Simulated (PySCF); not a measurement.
Cyclo-(H2SnCH2)2, C₂H₈Sn₂.
Bonds: Sn1–C4, Sn1–C8, C4–Sn5, Sn5–C8. Hydrogens: H2, H3 on Sn1; H9, H10 on C4; H6, H7 on Sn5; H11, H12 on C8.

Computed by this run: PBE0-D3(BJ)/def2-SVP geometry optimisation, gas phase, def2 core potentials past Kr (PySCF 2.14.0); density fitting, grid level 1; the optimiser is geomeTRIC in internal coordinates, started from a GFN2-xTB structure with every atom displaced at random (about 0.03 Å).

The end geometry, which sets the zero of energy:
```
atom  x, y, z in Å
Sn1    -0.4401   -0.9450    1.1702
H2     -1.9394   -1.7812    1.2230
H3      0.4874   -1.3012    2.5721
C4     -0.6254    1.1828    0.7187
Sn5     0.4585    0.9313   -1.1614
H6      1.9594    1.7646   -1.2157
H7     -0.4689    1.2819   -2.5641
C8      0.6441   -1.1965   -0.7085
H9     -0.1208    1.8437    1.4391
H10    -1.6632    1.5260    0.5953
H11     0.1406   -1.8542   -1.4322
H12     1.6834   -1.5349   -0.5854
```

Task: These geometries come from the run, each turned onto the end geometry. Order them by energy, lowest first.
A.
```
atom  x, y, z in Å
Sn1    -0.4188   -0.9687    1.1669
H2     -1.9551   -1.7351    1.2018
H3      0.4512   -1.3068    2.6628
C4     -0.5738    1.1681    0.7130
Sn5     0.4451    0.9306   -1.1895
H6      1.9447    1.7928   -1.2588
H7     -0.4700    1.3073   -2.6228
C8      0.6620   -1.1795   -0.7275
H9     -0.1552    1.8341    1.4838
H10    -1.6291    1.4691    0.6201
H11     0.1241   -1.8512   -1.4125
H12     1.6904   -1.5435   -0.5862
```
B.
```
atom  x, y, z in Å
Sn1    -0.4186   -0.9561    1.1676
H2     -1.9481   -1.7386    1.2031
H3      0.4542   -1.3039    2.6266
C4     -0.5914    1.1762    0.7192
Sn5     0.4489    0.9339   -1.1749
H6      1.9433    1.7803   -1.2487
H7     -0.4652    1.2985   -2.5870
C8      0.6588   -1.1900   -0.7224
H9     -0.1476    1.8493    1.4689
H10    -1.6431    1.4768    0.6126
H11     0.1312   -1.8613   -1.4158
H12     1.6932   -1.5476   -0.5983
```
C.
```
atom  x, y, z in Å
Sn1    -0.3940   -1.0208    1.1883
H2     -1.9323   -1.7890    1.2555
H3      0.3661   -1.3099    2.5359
C4     -0.5317    1.1949    0.6999
Sn5     0.4440    0.9233   -1.2077
H6      1.8966    1.7951   -1.2855
H7     -0.4114    1.2869   -2.5579
C8      0.6822   -1.1709   -0.7231
H9     -0.1422    1.8543    1.4814
H10    -1.6605    1.5269    0.6250
H11     0.1228   -1.8509   -1.3951
H12     1.6758   -1.5225   -0.5656
```
D.
```
atom  x, y, z in Å
Sn1    -0.4205   -0.9456    1.1722
H2     -1.9385   -1.7501    1.2076
H3      0.4659   -1.3074    2.5891
C4     -0.6135    1.1833    0.7244
Sn5     0.4548    0.9342   -1.1583
H6      1.9573    1.7647   -1.2313
H7     -0.4683    1.2868   -2.5595
C8      0.6509   -1.1961   -0.7124
H9     -0.1349    1.8603    1.4468
H10    -1.6637    1.4914    0.5987
H11     0.1356   -1.8627   -1.4200
H12     1.6903   -1.5416   -0.6062
```

Result: D (0.003 eV), B (0.021 eV), A (0.066 eV), C (0.475 eV).

In the order of the answer:

```tsv
step	E above end (eV)	largest force (eV/Å)	rms force component (eV/Å)	rms distance from end (Å)	rms bond change (Å)	bond most changed (Å)
3	0.003	0.11	0.038	0.021	0.003	Sn1–H3 -0.008
2	0.021	0.32	0.104	0.038	0.006	Sn1–H3 +0.017
1	0.066	0.61	0.218	0.053	0.016	Sn1–H3 +0.045
0	0.475	3.21	1.014	0.070	0.061	Sn1–H3 -0.144
```

What follows is the cost of the whole optimisation. Hardware: one thread of an Intel Xeon at 2.50 GHz, shared host with 64 logical CPUs at a one-minute load of 56. Cost: 2.9 min, 0.47 GiB resident at most.
